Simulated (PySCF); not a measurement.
Isomers of C7H10SSi. Method used: PBE0-D3(BJ)/def2-SVP geometry optimisation, gas phase (PySCF). One conformer each; no zero-point energy, no entropy. No frequencies were run at this level. Point groups hold within 0.08 Å.

Question: Order them by energy at this level, lowest first, and give relative energies in kcal/mol.
A. `[SiH3:1][CH2:2][c:3]1[cH:4][cH:5][cH:6][c:7]([SH:8])[cH:9]1` with Si1–C2–C3–C4 -90°, C6–C7–S8–H 0°
B. `[SiH3:1][S:2][C@H:3]1[C@H:4]2[CH:5]=[CH:6][C@@H:7]1[CH:8]=[CH:9]2` with Si1–S2–C3–C4 156°

Answer: A (0.0), B (35.3).

As drawn, the lower has an aromatic ring, an S–H bond and an Si–C bond, which the higher lacks; the higher has a C=C bond outside aromatic rings, which the lower lacks.

| SMILES | E (Eh) | E rel (kcal/mol) | dipole (D) | point group | A, B, C (MHz) |
| --- | --- | --- | --- | --- | --- |
| [SiH3]Cc1cccc(S)c1 | -959.46868 | 0.0 | 1.14 | C1 | 2047, 643.0, 527.5 |
| [SiH3]S[C@H]1[C@H]2C=C[C@@H]1C=C2 | -959.41240 | 35.3 | 1.57 | C1 | 2539, 815.0, 752.2 |

Time and hardware: of two timed runs behind this (PBE0-D3(BJ)/def2-SVP geometry optimisation; inputs of 19 atoms), the shorter needed 2.5 min of wall time and the longer 6.5 min, on one thread of Intel Xeon Platinum 8175M (where recorded). Some hosts were shared with other jobs, which can slow a run.
